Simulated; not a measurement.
Po82+, 2 electrons, occupied as [He] (the NIST ground configuration).

All-electron calculation, non-relativistic Kohn-Sham, LDA (Slater exchange, Perdew-Wang correlation), spin-unpolarised, spherical densities, point nucleus; relativity is left out, which matters for an element this heavy. Program: a radial shooting solver on a logarithmic mesh with Libxc functionals.

Energy parts (eV):
| part | energy |
|---|---|
| total | -190384.68 |
| kinetic | 190377.39 |
| electron-nucleus | -382376.88 |
| Hartree | 2843.22 |
| exchange-correlation | -1228.40 |

Orbitals (lengths in bohr, moments of r in powers of bohr; <r^-3> diverges for s and p1/2; r(90%) holds 90 % of the orbital's charge):
orbital  occ.  eigenvalue (eV)  <r^-3>  r(90%)
1s          2        -93974.25       -  0.0319

The highest occupied level is 1s at -93974 eV. The electron density at the nucleus is 3.74e+05 e/bohr^3. Virial ratio -V/T = 2.00004.

Time and hardware: the run behind this took 0.02 s of wall time on one thread (processor not recorded).
